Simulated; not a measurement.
Results at the PBE0-D4/def2-TZVP geometry: HOMO–LUMO gap (PBE/def2-TZVPP) 8.36 eV; size of the dipole moment (B3LYP/def2-TZVPP) 0.00 D; HOMO energy (B3LYP/def2-TZVPP) -11.07 eV.

Each molecule was computed in one conformer, which needn't be the lowest.

Problem. Which molecule gave them?
A. `CCB(S)Cl`
B. `BC#N`
C. `CB(N)O`
D. `FC(F)(F)OB(OC(F)(F)F)OC(F)(F)F`

Solution. D. The others give `BC#N`: 4.03, 2.72, -9.52; `CCB(S)Cl`: 5.03, 2.02, -7.78; `CB(N)O`: 6.10, 0.86, -7.33.

B3LYP here is the variant with VWN-RPA as its local correlation; programs differ in this.

Wall times of runs on species here: PBE0-D4/def2-TZVP vibrational analysis (4 runs), 11 s to 2.8 min each. They ran on 2 to 11 threads of AMD EPYC 7R13 or Arm Neoverse V1 (where recorded), plus one NVIDIA H100 GPU for one of the runs. Some shared hosts; development build.
